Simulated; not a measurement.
`O[BH][AlH2]` + `CB(N)F` → `CB(F)[NH][AlH2]` + `BO` at 700 K and 1 bar (cleavage of the Al–B bond).

Isolated molecules relaxed with PBE0-D4/def2-TZVP; ΔE leaves out vibrations. CCSD(T)/CBS adds triple-zeta CCSD(T) − MP2 to the extrapolated MP2 energy (def2 sets, frozen cores). This one scheme is used for every species. Each species was taken in one conformer, which may not be the lowest. Close contacts that the SMILES don't draw, and that count in the energies: Al···F 2.01 Å in `CB(F)[NH][AlH2]`.

| species | CCSD(T)/CBS energy (Eh) | H − E (kJ/mol) | S (J/(mol·K)) |
| --- | --- | --- | --- |
| `O[BH][AlH2]` | -344.38728 | 161.6 | 379.0 |
| `CB(N)F` | -220.47660 | 246.7 | 387.6 |
| `CB(F)[NH][AlH2]` | -463.11231 | 276.9 | 461.7 |
| `BO` | -101.80414 | 126.4 | 277.4 |

H − E and S are ideal-gas, rigid-rotor, harmonic terms from PBE0-D4/def2-TZVP, for one conformer and one mirror image of each species. 1 Eh = 2625.50 kJ/mol, R = 8.31446 J/(mol·K).

**Question.** By hand: ΔE, ΔH, ΔS and ΔG.

**Answer.** ΔE = (-463.11231) + (-101.80414) − (-344.38728) − (-220.47660) = -0.05257 Eh = -138.0 kJ/mol. Δ(H − E) = 276.9 + 126.4 − 161.6 − 246.7 = -5.0, so ΔH = -143.0 kJ/mol. ΔS = 461.7 + 277.4 − 379.0 − 387.6 = -27.5 J/(mol·K). ΔG = -143.0 − 700 × (-27.5)/1000 = -123.8 kJ/mol.

**Question.** By hand: the equilibrium constant, and the temperature at which ΔG would vanish if ΔH and ΔS stayed fixed.

**Answer.** log₁₀ K = −ΔG/(RT ln 10) = 9.2. ΔG = 0 at ΔH/ΔS = 5200 K, far beyond where these terms or the molecules hold.

ΔH outweighs TΔS. A doubt of 5 kJ/mol in ΔE shifts log₁₀ K by 0.4 here. Other conformers and mirror images would add mixing entropy, several J/(mol·K) or more a flexible species. These are equilibria of isolated gas molecules and say nothing of rates. Largest T1 diagnostic: 0.014 (customary marks: 0.02 for closed shells, 0.045 for open ones).

Wall-clock times of runs on species here (5 to 11 atoms): PBE0-D4/def2-TZVP relaxation (4 runs), 3.9 to 23 s each; PBE0-D4/def2-TZVP vibrational analysis (4 runs), 13 s to 1.7 min each. They ran on 2 to 4 threads of various AMD EPYC and Arm Neoverse processors (where recorded). Some hosts were shared with other jobs. The program was a development build.
